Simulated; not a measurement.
Task: Species: Lr+. Configuration: [Rn] 5f14 7s2. Method: scalar-relativistic Kohn-Sham, LDA (Slater exchange, Perdew-Wang correlation), spin-unpolarised, spherical densities, point nucleus; computed with a radial shooting solver on a logarithmic mesh with Libxc functionals. Some entries of the table are withheld. Estimate them.

orbital,occ.,eigenvalue (hartree),<1/r> (bohr^-1),r(max) (bohr)
1s,2,-5668.453,154.7,0.006458
2s,2,-1109.351,36.44,0.04004
2p,6,-875.7380,27.98,0.03567
3s,2,-289.9363,13.21,0.1145
3p,6,-226.8055,10.89,0.1206
3d,10,-182.0912,9.950,0.09920
4s,2,-78.70270,5.787,0.2539
4p,6,-58.22574,4.885,0.2779
4d,10,-41.19587,4.400,0.2803
4f,14,(1),4.059,0.2383
5s,2,-18.66959,2.700,0.5129
5p,6,-12.02711,2.263,(2)
5d,10,-6.10152,1.905,0.6430
6s,2,-2.91967,1.142,1.068
6p,6,-1.39858,0.8611,1.315
5f,14,-0.73206,1.347,0.7632
7s,2,-0.43269,0.3969,2.747
6d,0,-0.30643,0.4853,2.002
7p,0,-0.22334,0.2800,3.861

Result: 
(1) 4f eigenvalue (hartree): -24.29600
(2) 5p r(max) (bohr): 0.5787

The calculation behind this took 0.2 s (wall time) on one thread (processor not recorded).
